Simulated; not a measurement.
Species: the technetium ion Tc3+. Configuration: [Ar] 3d10 4s2 4p5 4d4 5p1 (not the ground configuration).

All-electron calculation, Dirac Kohn-Sham, exchange-only PBE, spin-unpolarised, spherical densities, point nucleus; open shells fill j = l - 1/2 first. Program: a radial shooting solver on a logarithmic mesh with Libxc functionals.

Energy parts (eV):
| part | energy |
|---|---|
| total | -116473.911 |
| kinetic | 121051.519 |
| electron-nucleus | -280052.183 |
| Hartree | 45930.108 |
| exchange | -3403.356 |

Orbitals (lengths in bohr, moments of r in powers of bohr; <r^-3> diverges for s and p1/2):
orbital,occ.,eigenvalue (eV),<r^-3>,<r>,<r^2>,small-component weight
1s1/2,2,-20899.13,-,0.03428,0.001586,2.46e-02
2s1/2,2,-3014.357,-,0.1492,0.02632,5.07e-03
2p1/2,2,-2782.794,-,0.1271,0.01983,5.08e-03
2p3/2,4,-2664.497,2594,0.1318,0.02118,4.91e-03
3s1/2,2,-556.5633,-,0.4151,0.1975,1.37e-03
3p1/2,2,-467.5865,-,0.4089,0.1947,1.32e-03
3p3/2,4,-447.7911,440.2,0.4195,0.2047,1.27e-03
3d3/2,4,-290.3849,65.06,0.3967,0.1889,1.16e-03
3d5/2,6,-286.5767,61.87,0.4001,0.1920,1.14e-03
4s1/2,2,-109.4591,-,1.041,1.226,3.31e-04
4p1/2,2,-82.9093,-,1.122,1.435,2.87e-04
4p3/2,3,-79.7728,69.98,1.149,1.504,2.76e-04
4d3/2,4,-39.6411,6.727,1.449,2.459,1.77e-04
4d5/2,0,-39.2558,6.379,1.460,2.497,1.75e-04
5p1/2,1,-23.3327,-,2.905,9.464,5.62e-05
5p3/2,0,-22.8512,10.81,2.961,9.829,5.45e-05

The highest occupied level is 5p1/2 at -23.333 eV. The configuration is held as typed, so some empty levels lie below it. Summed over all electrons, <r^2> = 32.83 bohr^2, which gives a Langevin (diamagnetic) susceptibility term of -26 x 10^-6 cm^3/mol.

The calculation behind this took 0.16 s of wall time on one thread (processor not recorded).
